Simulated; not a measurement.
Exchange-correlation energy per electron (eV) across the periodic table, neutral atoms in their NIST ground configurations, period by period with the f blocks last; some elements are not shown. Method: scalar-relativistic Kohn-Sham, LDA (Slater exchange, Perdew-Wang correlation), spin-polarised, spherical densities, finite nucleus; open shells are filled with parallel spins first (spin-orbit coupling, left out, can overturn this in heavy ions); Fermi nuclear charge, rms radius of each element as measured or else 0.836 A^(1/3) + 0.57 fm; computed with a radial shooting solver on a logarithmic mesh with Libxc functionals.

He -13.24
Li -15.10  Be -17.11  B -19.25  C -21.72  N -24.44  O -26.67  F -29.17  Ne -31.89
Mg -35.10  Al -36.60  Si -38.15  P -39.76  S -41.23  Cl -42.77  Ar -44.37
K -45.53  Ca -46.67  Sc -48.08  Ti -49.57  V -51.12  Cr -53.02  Mn -54.39  Fe -55.89  Co -57.44  Ni -59.04  Cu -60.91  Zn -62.37  Ga -63.74  Ge -65.09  As -66.44  Se -67.71  Br -69.00  Kr -70.30
Rb -71.39  Sr -72.46  Zr -74.79  Nb -76.11  Mo -77.35  Tc -78.46  Ru -79.73  Rh -80.95  Pd -82.28  Ag -83.45  Cd -84.58  In -85.67  Sn -86.75  Sb -87.84  Te -88.89  I -89.94  Xe -91.01
Cs -91.95  Ba -92.89  Lu -111.6  Hf -112.8  Ta -114.0  W -115.2  Re -116.4  Os -117.6  Ir -118.8  Pt -120.0  Au -121.2  Hg -122.3  Tl -123.4  Pb -124.5  Bi -125.6  Po -126.7  At -127.8  Rn -128.9
Fr -129.9  Ra -130.9  Lr -149.1  Rf -150.3  Db -151.6  Sg -152.8  Bh -154.1  Hs -155.4
La -93.88  Ce -95.05  Pr -96.42  Nd -97.66  Pm -98.91  Sm -100.2  Eu -101.5  Gd -102.6  Tb -104.0  Dy -105.2  Ho -106.5  Er -107.8  Tm -109.1  Yb -110.5
Ac -132.0  Th -133.1  Pa -134.3  U -135.4  Np -136.6  Pu -137.9  Am -139.1  Cm -140.3  Bk -141.6  Cf -142.8  Es -144.0  Fm -145.3  Md -146.6  No -147.9

Timing: 105 timed runs behind this took 0.04 to 3.2 s of wall time each (median 0.23 s), on one thread (processor not recorded).
